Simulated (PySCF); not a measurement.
Two-component Hartree-Fock for Pa⁶³⁺ (protactinium, charge +63)

Start: [Ar] 3d10. Calculated with PySCF 2.14 in an even-tempered Gaussian basis (17 s from 7.2 bohr⁻², ratio 2.6; 15 p from 9.4 bohr⁻², ratio 2.6; 10 d from 9.4 bohr⁻², ratio 2.6; 5 f from 9.6 bohr⁻², ratio 2.8): generalised Hartree-Fock with the X2C-1e Hamiltonian and a Gaussian nucleus; spin-orbit coupling (SO) screened by Boettger's factors.

```json
{"spinor shell": "1s1/2", "electrons": "2", "ε, screened SO (eV)": "-117251.5", "weight of nominal j (screened SO)": "1.000", "rms radius, screened SO (bohr)": "0.0155"}
{"spinor shell": "2s1/2", "electrons": "2", "ε, screened SO (eV)": "-25165.3", "weight of nominal j (screened SO)": "1.000", "rms radius, screened SO (bohr)": "0.0627"}
{"spinor shell": "2p1/2", "electrons": "2", "ε, screened SO (eV)": "-24399.3", "weight of nominal j (screened SO)": "1.000", "rms radius, screened SO (bohr)": "0.0526"}
{"spinor shell": "2p3/2", "electrons": "4", "ε, screened SO (eV)": "-20750.6", "weight of nominal j (screened SO)": "1.000", "rms radius, screened SO (bohr)": "0.0619"}
{"spinor shell": "3s1/2", "electrons": "2", "ε, screened SO (eV)": "-9107.3", "weight of nominal j (screened SO)": "1.000", "rms radius, screened SO (bohr)": "0.157"}
{"spinor shell": "3p1/2", "electrons": "2", "ε, screened SO (eV)": "-8771.2", "weight of nominal j (screened SO)": "1.000", "rms radius, screened SO (bohr)": "0.149"}
{"spinor shell": "3p3/2", "electrons": "4", "ε, screened SO (eV)": "-7880.9", "weight of nominal j (screened SO)": "1.000", "rms radius, screened SO (bohr)": "0.166"}
{"spinor shell": "3d3/2", "electrons": "4", "ε, screened SO (eV)": "-7373.4", "weight of nominal j (screened SO)": "1.000", "rms radius, screened SO (bohr)": "0.143"}
{"spinor shell": "3d5/2", "electrons": "6", "ε, screened SO (eV)": "-7189.5", "weight of nominal j (screened SO)": "1.000", "rms radius, screened SO (bohr)": "0.148"}
```

| quantity | screened SO |
| --- | --- |
| E (hartree) | -23767.72516 |
| M_J | 0 |
| ⟨J²⟩ | 0.000 |
| ⟨L²⟩ | 0.160 |
| ⟨S²⟩ | 0.160 |

Breit and QED terms are absent; they matter most for the inner s and p1/2 levels.

Densities and radii are taken from the X2C orbitals without a picture-change correction, which distorts them close to the nucleus.

The PySCF run behind this needed 8.3 s of wall time on one thread of AMD EPYC 9R45. The host was shared with other jobs. Work shared with other runs, such as the integrals, isn't counted.
